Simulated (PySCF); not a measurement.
These 2 structures share the formula [C8H6NO2Os]+ (charge +1 and singlet state). The calculation used PySCF 2.14.0, PBE0-D3(BJ)/def2-SVP geometry optimisation, gas phase, def2 core potentials past Kr. Energies are electronic, without zero-point or thermal terms, for one conformer each. No frequencies were run at this level. Point groups hold within 0.08 Å.

Problem. Order them by energy at this level, lowest first, and give relative energies in kcal/mol.
A. `[NH+]#[C-]->[Os+2]1234(<-[C-]#[O+])(<-[C-]#[O+])<-[cH]5[cH]->1[cH]->2[cH-]->3[cH]->45` ([OsCp(CO)2(CNH)]+)
B. [OsCp(CO)2(NCH)]+ (`C#[N]->[Os+2]1234(<-[C-]#[O+])(<-[C-]#[O+])<-[cH]5[cH]->1[cH]->2[cH-]->3[cH]->45`)

Solution. A (0.0), B (13.0).

```
                                                                               SMILES      E (Eh)  E rel (kcal/mol)  dipole about centre of mass (D)  point group        A, B, C (MHz)
[NH+]#[C-]->[Os+2]1234(<-[C-]#[O+])(<-[C-]#[O+])<-[cH]5[cH]->1[cH]->2[cH-]->3[cH]->45  -603.26288               0.0                             4.15      near Cs  976.7, 740.9, 738.4
     C#[N]->[Os+2]1234(<-[C-]#[O+])(<-[C-]#[O+])<-[cH]5[cH]->1[cH]->2[cH-]->3[cH]->45  -603.24211              13.0                             4.76           Cs  977.8, 750.7, 745.1
```

Time and hardware: two timed runs behind this (PBE0-D3(BJ)/def2-SVP geometry optimisation; inputs of 18 atoms) needed 11 min of wall time each, on one thread of Arm Neoverse N1 or Arm Neoverse V1. The hosts were shared, so the times are rough.
